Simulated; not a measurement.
Results of a calculation; reference values are marked as such.
I XV, 39 electrons, occupied as [Ar] 3d9 4s2 4p6 4d4 (not the ground configuration). Code: a radial shooting solver on a logarithmic mesh with Libxc functionals. Model: scalar-relativistic Kohn-Sham, r2SCAN, spin-polarised, spherical densities, finite nucleus; open shells are filled with parallel spins first (spin-orbit coupling, left out, can overturn this in heavy ions); meta-GGA in the generalised Kohn-Sham scheme; Fermi nuclear charge, rms radius 4.75 fm.

X-ray form factor f0, the Fourier transform of the density (f0(0) = 39):

sin(theta)/lambda (1/angstrom),f0 (electrons)
0.05,38.832
0.1,38.337
0.15,37.539
0.2,36.474
0.25,35.191
0.3,33.744
0.4,30.581
0.5,27.392
0.6,24.476
0.8,19.941
1,16.920
1.25,14.201
1.5,11.883
2,8.197

The calculation behind this took 0.13 s (wall time) on one thread (processor not recorded).
